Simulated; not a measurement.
Reactions of C$_{3}$H$_{7}$F (`CCCF`).

Isolated molecules relaxed with PBE0-D4/def2-TZVP; ΔE leaves out vibrations. CBS: MP2 limit from def2 TZ/QZ plus the TZ coupled-cluster correction, frozen cores. This one scheme is used for every species, atoms too. No spin–orbit coupling; open shells (•) take unrestricted orbitals. def2 core potentials past Kr. For I outer-core shells are correlated without core-valence functions, so the limit isn't a true one: a few kJ/mol of doubt a bond, and 10 to 20 or more in all where bonds break to atoms. Each species was taken in one conformer, which may not be the lowest.

```tsv
reaction	CCSD(T)/CBS(def2) (kcal/mol)
`CCCF` + HI → `FCCI` + CH₄	-1.8
`CCCF` + H• → `C[CH]CF`• + H₂	-2.0
`CCCF` + `[OH]`• → `[CH2]CCF`• + H₂O	?
`CCCF` + `C#CCCCCC` → `C#CCCCCCCC` + fluoromethane	4.1
`CCCF` + `OB(Cl)Cl` → `COB(Cl)Cl` + `CCF`	12.2
`CCCF` + `CCCCSC` → `CCCCSCCCC` + H–F	?
`CCCF` + `[SiH3]SS` → `CSS[SiH3]` + `CCF`	?
`CCCF` + `CSS` → `CCSSC` + fluoromethane	1.5
`CCCF` + `N#CO` → `N#COCF` + ethane	7.4
`CCCF` + `C1CC1` → `FCC1CC1` + ethane	-1.7
```

(1) Fill in the missing values. (An estimate is asked.)

Largest T1 diagnostic: 0.014, for `N#CO`.

Answers

(1) Computed: `CCCF` + `[OH]`• → `[CH2]CCF`• + H₂O: -16.5 kcal/mol; `CCCF` + `CCCCSC` → `CCCCSCCCC` + H–F: -10.9 kcal/mol; `CCCF` + `[SiH3]SS` → `CSS[SiH3]` + `CCF`: -1.3 kcal/mol.

Wall-clock times of runs on species here (2 to 27 atoms): PBE0-D4/def2-TZVP relaxation (27 runs), 0.15 s to 1.8 min each on 2 to 5 threads, plus one NVIDIA H100 GPU for 4 of the runs; PBE0-D4/def2-TZVP vibrational analysis (22 runs), 0.15 s to 3 min each on 2 to 4 threads. They ran on various AMD EPYC, Arm Neoverse and Intel Xeon processors (where recorded). Some hosts and some GPUs were shared with other jobs. The program was a development build.
